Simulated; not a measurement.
Numerical settings for the uranium ion U54+, [Kr] 4d2. Method: non-relativistic Kohn-Sham, r2SCAN, spin-polarised, spherical densities, point nucleus; open shells are filled with parallel spins first (spin-orbit coupling, left out, can overturn this in heavy ions); meta-GGA in the generalised Kohn-Sham scheme; relativity is left out, which matters for an element this heavy; computed with a radial shooting solver on a logarithmic mesh with Libxc functionals. The defaults (mesh step 0.008 in ln r, mesh end at 40 bohr or more with all orbitals vanishing there, Anderson mixing 0.5 over 9 steps, a residual threshold with the energy settled to 1e-9 hartree or 1e-11 of itself, here a cap of 50 iterations) give E = -23464.414 hartree and 4d at -3141.4 eV in 9 iterations. Run on one thread of a shared host, so times are rough (Arm Neoverse V2): 0.11 s of CPU time, 0.11 s wall, 9 iterations on 2476 mesh points. Changes against that run (0 stands for a change within the tolerance of the run):

setting                    iterations  converged  E (mhartree)  e(4d) (meV)  CPU (s)
mesh step in ln r 0.05             10        yes         -3.26        +4.86     0.03
mesh step in ln r 0.08              2         no      diverged            -     0.01
mesh step in ln r 0.2               2         no      diverged            -     0.01
residual threshold 1e-16           50         no             0       -0.029      0.3
residual threshold 0.1              7        yes             0        -10.7     0.09
mixing 0.05                        13        yes             0      -0.0342     0.14
linear mixing, mixing 0.5          23        yes             0       -0.162     0.22
linear mixing, mixing 1            11        yes             0      +0.0188     0.12
mixing history 3                   13        yes             0      +0.0247     0.13
iteration cap 8                     8        yes             0            0      0.1

Settings that end as converged yet miss the energy by more than 1 mhartree: mesh step in ln r 0.05 (-0.00326 hartree). A mesh that ends early acts as a hard wall.
